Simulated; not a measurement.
Li I, configuration [He] 2s0.75 3s0.25 (fractional occupations, a model configuration). Method: Dirac Kohn-Sham, HCTH/407, spin-unpolarised, spherical densities, finite nucleus; Fermi nuclear charge, rms radius 2.444 fm; computed with a radial shooting solver on a logarithmic mesh with Libxc functionals.

Radial electron density D(r) = 4 pi r^2 rho(r):

```
   r/bohr * D(r) (the largest magnitude, 2.81, reaches the edge; | marks zero)
  0.05168 |      *
  0.05874 |       *
  0.06623 |         *
  0.07527 |           *
  0.08487 |              *
  0.09646 |                 *
   0.1096 |                    *
   0.1236 |                        *
   0.1405 |                            *
   0.1597 |                                 *
     0.18 |                                     *
   0.2046 |                                          *
   0.2325 |                                              *
   0.2622 |                                                  *
    0.298 |                                                    *
   0.3387 |                                                      *
   0.3819 |                                                      *
    0.434 |                                                    *
   0.4933 |                                                 *
   0.5562 |                                            *
   0.6321 |                                      *
   0.7184 |                               *
     0.81 |                        *
   0.9206 |                  *
    1.038 |            *
     1.18 |        *
    1.341 |     *
    1.512 |   *
    1.718 |   *
    1.953 |  *
    2.202 |   *
    2.503 |   *
    2.844 |   *
    3.207 |   *
    3.645 |   *
    4.143 |  *
    4.671 | *
    5.309 | *
    6.033 |*
    6.803 |*
    7.732 |*
    8.787 |*
    9.908 |*
    11.26 *
     12.7 *
    14.43 *
     16.4 *
    18.49 *
    21.02 *
    23.89 *
    26.93 *
```

D(r) has 2 maxima, at r = 0.361, 2.89 bohr, and minima at 1.88 bohr, inside which lie 2.06 electrons.

The calculation behind this took 0.52 s (wall time) on one thread of Intel Xeon Platinum 8259CL. The host was shared with other jobs, which can slow a run.
